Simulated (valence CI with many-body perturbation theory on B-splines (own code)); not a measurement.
Values are calculated unless marked as measured or tabulated.
## From CI to CI+MBPT in Pa41+

Level of theory: configuration interaction combined with many-body perturbation theory (CI+MBPT): four valence electrons over a frozen Dirac-Fock core [Kr] 4d10, a basis of 8 s, 8 p, 9 d, 9 f, 6 g, 3 h, 2 i functions for each j, with the one-electron correlation potential Σ1 (screened to all orders), the two-electron term Σ2, the three-electron term Σ3, Breit, model QED; selected single and double excitations, second order for the rest, scaled by the run's own slope (own B-spline code, finite nucleus).

The last digits are not significant, and no measured levels were compared; by estimate large intervals hold to a few tenths of a per cent, small ones and those within an open d or f shell to about a per cent. Core correlation moves these levels by up to 8300 cm⁻¹, and in measured spectra 5 to 20 % of such shifts remained as error; rates that hang on mixing are uncertain with them. Only levels of the ground parity were solved; by the run's estimate the other parity begins above the list, which can be wrong where configurations are misplaced.

Each rung adds one term. CI alone is the Dirac-Coulomb CI over the frozen core; QED comes last and gives the full result, which names the levels. Energies are above (4f5/2^4) J=4 on the same rung, in cm⁻¹.

Levels are named by their leading jj configuration (3d3/2^4 stands for four electrons in 3d with j = 3/2), which in mixed levels can hold well under half, so a name can repeat and another be missing. Letters in brackets count levels of one name in rising energy.

```
                    Level  CI alone     Σ1     Σ2     Σ3   Breit   QED    Full
            (4f5/2^4) J=2     46243   +7.7  -3518   +805   +1497   -26   45009
  (4f5/2^3 4f7/2) J=5 [a]     79875   +986  +2222   +181   -3966  +376   79675
  (4f5/2^3 4f7/2) J=4 [a]    109662   +935   +486   +227   -2946  +335  108699
  (4f5/2^3 4f7/2) J=6 [a]    116959  +1156  +1900    +44   -6327  +423  114157
  (4f5/2^3 4f7/2) J=1 [a]    115750  +1003   -476   +938   -1723  +360  115851
      (4f5/2^3 4f7/2) J=7    129728  +1099  +1150    -68   -7345  +392  124957
  (4f5/2^3 4f7/2) J=3 [a]    129300  +1031   -265   +641   -3027  +363  128044
  (4f5/2^3 4f7/2) J=2 [a]    132772  +1028  -1480   +664   -2376  +360  130968
      (4f5/2^3 4f7/2) J=8    137909  +1066   +876   +114   -8557  +374  131783
            (4f5/2^4) J=0    135358   +235  -6694   +821   +2705   +14  132439
  (4f5/2^3 4f7/2) J=3 [b]    137786  +1045  -1944   +943   -2199  +363  135993
  (4f5/2^3 4f7/2) J=2 [b]    145643  +1121   -720   -452   -2822  +391  143161
  (4f5/2^3 4f7/2) J=5 [b]    164033  +1183  -1275   +370   -4868  +402  159846
  (4f5/2^3 4f7/2) J=4 [b]    186528  +1338  -2969  +1587   -4323  +451  182611
(4f5/2^2 4f7/2^2) J=6 [a]    189110  +1913  +3632   -4.7   -7792  +710  187568
  (4f5/2^3 4f7/2) J=1 [b]    207013  +1214  -5008  +1031    -780  +392  203861
(4f5/2^2 4f7/2^2) J=7 [a]    207617  +2069  +3491   +201  -10040  +763  204100
  (4f5/2^3 4f7/2) J=4 [c]    215299  +1423  -3352  +1022   -4273  +478  210597
(4f5/2^2 4f7/2^2) J=8 [a]    219958  +2090  +3076   +379  -11536  +765  214733
(4f5/2^2 4f7/2^2) J=4 [a]    223801  +2011  +1583   +206   -6380  +728  221949
  (4f5/2^3 4f7/2) J=6 [b]    229720  +1399  -3435   +889   -5927  +451  223099
(4f5/2^2 4f7/2^2) J=5 [a]    228719  +1779  -1513   +677   -6032  +604  224235
(4f5/2^2 4f7/2^2) J=2 [a]    226437  +1960   -449   +854   -4633  +668  224837
(4f5/2^2 4f7/2^2) J=3 [a]    230195  +2003   +262   +880   -5415  +697  228623
(4f5/2^2 4f7/2^2) J=5 [b]    233198  +1887   +417   +195   -6571  +679  229805
(4f5/2^2 4f7/2^2) J=2 [b]    232014  +1872   +321   +355   -4777  +680  230465
(4f5/2^2 4f7/2^2) J=3 [b]    237115  +1718  -2164  +1101   -4763  +597  233604
    (4f5/2^2 4f7/2^2) J=1    238922  +2080  +1753    +74   -5531  +745  238044
    (4f5/2^2 4f7/2^2) J=9    253065  +2101  +1746   +592  -12928  +749  245326
(4f5/2^2 4f7/2^2) J=8 [b]    253301  +2132  +2787    -78  -11967  +761  246938
(4f5/2^2 4f7/2^2) J=2 [c]    252936  +1854  -2362   +266   -4488  +637  248843
```

The middle columns are the shifts that each term adds.

**Question.** How does the ionisation energy move along the ladder, and which term matters most?

**Answer.** CI alone 1891.0, + Σ1 1894.8, + Σ2 1905.5, + Σ3 1905.5, + Breit 1904.8, + QED 1905.0 eV. The largest step is Σ2, 10.7 eV. NIST lists 1910 ± 100 eV (theoretical).

Timing: the calculation behind this needed 3.5 min of wall time on one thread of Intel Xeon at 2.3 GHz. The host was shared with other jobs, which can slow a run.
